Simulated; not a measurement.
Calculated with an electronic-structure code (gas phase, PBE0-D4/def2-TZVP geometries, no zero-point term in ΔE). CCSD(T)/CBS is the MP2 limit (def2-TZVPP, def2-QZVPP) plus CCSD(T) − MP2 in def2-TZVPP, frozen cores. DFT in def2-TZVPP. One conformer a species, not always the lowest.

Reaction (isomerisation): `C=N[SiH](C)[SiH3]` → `CC1[SiH2]N1[SiH3]`

`C=N[SiH](C)[SiH3]`:

Z-matrix (Å, degrees):
```
Si
N 1 1.748
Si 1 2.343 2 105.9
C 1 1.876 2 114.5 3 -123.0
H 1 1.489 2 106.0 3 116.2
C 2 1.257 1 125.3 3 115.7
H 3 1.490 1 110.2 2 177.9
H 3 1.487 1 111.5 2 57.3
H 3 1.490 1 109.9 2 -63.3
H 4 1.093 1 111.8 2 62.6
H 4 1.093 1 111.2 2 -58.7
H 4 1.093 1 109.8 2 -177.9
H 6 1.102 2 124.5 1 1.4
H 6 1.097 2 120.3 1 -178.7
```

`CC1[SiH2]N1[SiH3]`:

Z-matrix (Å, degrees):
```
C
C 1 1.505
H 1 1.095 2 111.1
H 1 1.092 2 111.3 3 120.0
H 1 1.093 2 110.5 3 -119.7
Si 2 1.836 1 125.0 3 -142.5
N 2 1.496 1 116.2 3 -71.5
H 2 1.093 1 113.5 3 62.9
H 6 1.482 2 121.4 1 -153.2
H 6 1.481 2 121.7 1 1.7
Si 7 1.709 2 129.5 1 89.5
H 11 1.493 7 112.1 2 51.6
H 11 1.486 7 108.1 2 171.9
H 11 1.489 7 111.0 2 -68.0
```

Q: Is it downhill or uphill in electronic energy at CCSD(T)/CBS, and by how much? (Best estimate.)

A: The calculation gave: Uphill: ΔE = +17.7 kJ/mol.

Q: What do these levels give: PBE-D4, r2SCAN-D4, PBE0-D4, ωB97X-V, PBE, PBE0, MP2/def2-TZVPP, CCSD/def2-TZVPP, CCSD(T)/def2-TZVPP, HF/def2-QZVPP, SCS-MP2/def2-QZVPP, MP2/CBS(def2)? (Best estimate.)

A: Computed: PBE-D4 26.9, r2SCAN-D4 19.5, PBE0-D4 18.2, ωB97X-V 15.6, PBE 28.2, PBE0 19.1, MP2/def2-TZVPP 3.6, CCSD/def2-TZVPP 20.7, CCSD(T)/def2-TZVPP 21.5, HF/def2-QZVPP 29.1, SCS-MP2/def2-QZVPP 8.2, MP2/CBS(def2) -0.2 kJ/mol.

Largest T1 diagnostic among the species: 0.013.

In def2-TZVPP, CCSD(T) changes the Hartree–Fock value by −9.7 kJ/mol (the triples alone add +0.9 kJ/mol) and MP2 changes it by −27.6 kJ/mol. From PBE to PBE0 (25 % exact exchange), in def2-TZVPP and without D4, ΔE moves by −9.1 kJ/mol.

Wall times of runs on species here (14 atoms): PBE-D4/def2-TZVPP single point (2 runs), 3.2 to 5.5 s each; PBE0-D4/def2-TZVPP single point (2 runs), 3.6 to 7 s each; r2SCAN-D4/def2-TZVPP single point (2 runs), 6 to 10 s each; MP2/def2-QZVPP single point (2 runs), 28 to 60 s each; PBE0-D4/def2-TZVP relaxation (2 runs), 48 to 65 s each; CCSD(T)/def2-TZVPP single point (2 runs), 11 to 22 min each. They ran on 4 threads of Arm Neoverse N1 or Arm Neoverse V2. The hosts were shared, so the times are rough. The program was a development build.
